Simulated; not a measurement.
Exchange energies: the exact (Fock) value of the Kohn-Sham orbitals and density-functional approximations, in hartree. Species: Be [He] 2s2; At2+ [Hg] 6p3. Method: non-relativistic Kohn-Sham, PBE, spin-polarised, spherical densities, point nucleus; computed with a radial shooting solver on a logarithmic mesh with Libxc functionals. Every spin shell is full or empty, so the densities are truly spherical. Functionals are evaluated on that one density, not self-consistently.

functional,Be,At2+
exact,-2.65953,-379.775
LDA,-2.3099,-365.59
B88,-2.6552,-379.89
PBE,-2.6336,-378.36
revPBE,-2.6679,-378.67
RPBE,-2.6777,-378.79
WC,-2.5775,-377.35
AM05,-2.3853,-366.30
EV93,-2.7894,-377.65
APBE,-2.6759,-380.54
MS2,-2.6758,-377.13
TASK,-2.6049,-372.97

Of two timed runs behind this, the shorter needed 0.14 s of wall time and the longer 0.44 s, on one thread (processor not recorded).
